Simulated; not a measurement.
Excited configurations of the plutonium ion Pu74+: one electron is placed in a higher orbital outside [Ar] 3d1. The ground configuration is [Ar] 3d2. All-electron calculation, scalar-relativistic Kohn-Sham, r2SCAN, spin-polarised, spherical densities, finite nucleus; open shells are filled with parallel spins first (spin-orbit coupling, left out, can overturn this in heavy ions); meta-GGA in the generalised Kohn-Sham scheme; Fermi nuclear charge, rms radius 5.8948 fm. Program: a radial shooting solver on a logarithmic mesh with Libxc functionals. Excitation = E - E(ground); binding = E(ion) - E, where the ion is the core of charge +75; n* = 75/sqrt(2 binding) in atomic units. These energies are relativistic, and a one-electron ion of charge +75 with no core already has n* below n in this formula (scalar-relativistic equation, point nucleus: 4s 3.866, 4d 3.968, 5f 4.980, 6f 5.976, 7p 6.915). The quantum defect is therefore taken as that value minus n*, so that it holds no relativistic shift of the bare ion.

| outer orbital | excitation (eV) | binding (eV) | n* | quantum defect | eigenvalue (eV) | <r> (bohr) |
|---|---|---|---|---|---|---|
| 4d | 4269.3 | 5121.7 | 3.866 | 0.102 | -5086.4 | 0.2588 |
| 5f | 6249.9 | 3141.0 | 4.936 | 0.043 | -3118.1 | 0.4062 |
| 6f | 7215.7 | 2175.2 | 5.932 | 0.044 | -2161.1 | 0.6227 |
| 7p | 7704.9 | 1686.0 | 6.737 | 0.178 | -1677.7 | 0.8947 |

Estimate the row for 4s.

Answer. excitation (eV) 3482.7; binding (eV) 5908.3; n* 3.599; quantum defect 0.267; eigenvalue (eV) -5878.4; <r> (bohr) 0.2595. The Delta-SCF ionisation energy is 9391.0 eV (NIST Atomic Spectra Database: 9520 eV, theoretical). Self-interaction in the functional shifts the binding energies and quantum defects, so they are the method's values and not measured ones. Open shells are spherical and high-spin; term and fine-structure splittings are not resolved. Spin-orbit splitting is averaged out at the scalar-relativistic level.

Timing: 7 timed runs behind this took 0.15 to 0.18 s of wall time each (median 0.17 s), on one thread (processor not recorded).
